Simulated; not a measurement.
No86+, configuration [Ne] 3s2 3p4. All-electron calculation, scalar-relativistic Kohn-Sham, PBE, spin-polarised, spherical densities, point nucleus; open shells are filled with parallel spins first (spin-orbit coupling, left out, can overturn this in heavy ions). Program: a radial shooting solver on a logarithmic mesh with Libxc functionals.

Unscreened Slater integrals over Kohn-Sham orbitals (hartree). They are taken over the spin-up orbitals.

integral,value
"F0(3p,3p)",7.3059
"F2(3p,3p)",3.6161
"F0(3p,3s)",7.4139
"G1(3p,3s)",4.8114
"F0(3p,2p)",9.6925
"F2(3p,2p)",2.5241
"G0(3p,2p)",1.0354
"G2(3p,2p)",1.1447
"F0(3s,3s)",7.5469
"F0(3s,2p)",9.8104
"G1(3s,2p)",1.0744
"F0(2p,2p)",19.667
"F2(2p,2p)",9.1973

Derived for the open shells (J is the average intra-shell exchange parameter used in DFT+U). 3p: J = F2/5 = 0.7232 hartree.

Cost: the run behind this took 0.12 s on one thread (processor not recorded).
